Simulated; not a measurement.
Results of a calculation; reference values are marked as such.
All-electron atom: Lr87+ in [Ne] 3s2 3p4. Code: a radial shooting solver on a logarithmic mesh with Libxc functionals. Model: scalar-relativistic Kohn-Sham, BLYP, spin-polarised, spherical densities, point nucleus; open shells are filled with parallel spins first (spin-orbit coupling, left out, can overturn this in heavy ions).

Radial electron density D(r) = 4 pi r^2 rho(r):

r (bohr),D(r) (e/bohr),spin D(r)
0.0006734,26.73,-0.000150
0.0008358,34.31,0.000333
0.001029,43.29,0.00140
0.001277,54.55,0.00377
0.001572,67.33,0.00840
0.001952,82.48,0.0179
0.002422,99.09,0.0366
0.002982,115.6,0.0706
0.003701,131.8,0.137
0.004557,144.5,0.253
0.005656,152.8,0.467
0.007019,154.0,0.840
0.008642,148.5,1.43
0.01073,138.1,2.38
0.01321,129.3,3.67
0.01639,128.7,5.34
0.02034,142.1,6.99
0.02504,165.1,7.87
0.03108,185.1,7.11
0.03827,182.2,4.43
0.0475,148.6,0.971
0.05895,100.9,0.331
0.07258,70.55,5.34
0.09007,66.17,14.5
0.1109,67.52,20.1
0.1376,51.48,17.0
0.1708,24.64,8.63
0.2103,7.139,2.63
0.261,1.030,0.401
0.3214,0.07599,0.0311
0.3989,0.002042,0.000869

D(r) has 3 maxima, at r = 0.00653, 0.0339, 0.104 bohr, and minima at 0.0149, 0.0838 bohr, inside which lie 1.85, 10.55 electrons.

Timing: the run behind this needed 0.12 s of wall time on one thread (processor not recorded).
